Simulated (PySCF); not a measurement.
Here is a job for PySCF.
```python
from pyscf import gto, scf, dft

mol = gto.Mole()
mol.atom = '''
    N     2.73741922    0.47728433    0.06774291
    C     1.86181670   -0.61349499   -0.00438942
    C     0.59351604   -0.54795461   -0.30147572
    C    -0.68096961   -0.47873679   -0.53633933
    C    -1.72096596   -0.19093488    0.51514268
    N    -2.55528099    0.92148879    0.07493720
    H     2.36893968    1.31324301   -0.36521794
    H     3.67386481    0.27026577   -0.24967075
    H     2.31228007   -1.55983536    0.27044161
    H    -1.08010115   -0.61793967   -1.53379745
    H    -1.22368500   -0.01651251    1.48371352
    H    -2.37462315   -1.06466742    0.61861006
    H    -3.28065761    1.11036400    0.75845905
    H    -1.99136848    1.76039817   -0.01892824
'''
mol.basis = 'def2-sv(p)'
mol.verbose = 4
mol.max_memory = 1800
mol.build()

mf = dft.RKS(mol)
mf.xc = 'r2scan'
mf = mf.density_fit(auxbasis='def2-universal-jkfit')
mf.kernel()
```

Predict the HOMO energy from PySCF with DF-R2SCAN/def2-SV(P).

-4.78 eV

What dipole moment does DF-R2SCAN/def2-SV(P) give?

1.66 D

Estimate the Mulliken (on the basis functions themselves) charges in atom order that DF-R2SCAN/def2-SV(P) returns for this input.

N1 -0.45, C2 -0.21, C3 0.22, C4 -0.37, C5 -0.01, N6 -0.54, H7 0.24, H8 0.24, H9 0.13, H10 0.12, H11 0.09, H12 0.11, H13 0.22, H14 0.22

What is the computed number of basis functions (DF-R2SCAN/def2-SV(P))?

100

Give the nuclear repulsion energy at the level DF-R2SCAN/def2-SV(P).

212.4696 Eh

What is the computed total energy (DF-R2SCAN/def2-SV(P))?

-266.2751 Eh
